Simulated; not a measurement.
Consider the ligand exchange at the Si–C bond: `O[SiH2]C(F)Br` + `CN[SiH3]` → `CN([SiH3])[SiH2]O` + `FCBr`.

Program: an electronic-structure code. Geometries: PBE0-D4/def2-TZVP. ΔE: electronic, gas phase. CCSD(T)/CBS is the MP2 limit (def2-TZVPP, def2-QZVPP) plus CCSD(T) − MP2 in def2-TZVPP, frozen cores. Functionals use def2-TZVPP. B3LYP here is the variant with VWN-RPA as its local correlation; programs differ in this. For Br outer-core shells are correlated without core-valence functions, which leaves a few kJ/mol of doubt a bond. Scalar relativity is left out up to krypton. One conformer a species, not always the lowest.

| level | ΔE (kcal/mol) | difference from CCSD(T)/CBS |
| --- | --- | --- |
| PBE-D4 | -19.2 | 1.8 |
| PBE0-D4 | -20.3 | 0.7 |
| B3LYP-D4 | -20.6 | 0.4 |
| ωB97M-V | -20.7 | 0.3 |
| B2PLYP | -20.9 | 0.1 |
| PBE | -18.6 | 2.4 |
| r2SCAN | -20.0 | 1.0 |
| PBE0 | -19.7 | 1.3 |
| B3LYP | -19.6 | 1.4 |
| HF/def2-TZVPP | -21.8 | -0.8 |
| SCS-MP2/def2-TZVPP | -22.2 | -1.2 |
| CCSD(T)/def2-TZVPP | -21.7 | -0.7 |
| HF/def2-QZVPP | -22.0 | -1.0 |
| HF/CBS(def2) | -22.1 | -1.1 |
| MP2/CBS(def2) | -21.8 | -0.8 |
| CCSD/CBS(def2) | -21.0 | 0.0 |
| CCSD(T)/CBS | -21.0 | 0 |

Largest T1 diagnostic among the species: 0.011.

From PBE to PBE0 (25 % exact exchange), in def2-TZVPP and without D4, ΔE moves by −1.1 kcal/mol. The D4 term adds −1.0 kcal/mol with B3LYP and −0.6 kcal/mol with PBE0; it sums over pairs of atoms, weighted by their polarisabilities, and B3LYP, whose exchange is more repulsive, gets the larger term.

CCSD(T)/CBS has its own doubt, a few kJ/mol and more with outer-core shells, so smaller differences from it don't rank the levels.

Wall-clock times of runs on species here (5 to 14 atoms): PBE-D4/def2-TZVPP single point (4 runs), 0.8 to 7 s each on 2 to 4 threads, plus one NVIDIA H100 GPU for one of the runs; PBE0-D4/def2-TZVP vibrational analysis (2 runs), 14 s to 2.8 min each on 2 threads. They ran on AMD EPYC 7R13 or Arm Neoverse V1 (where recorded). Some hosts and some GPUs were shared with other jobs. The program was a development build.
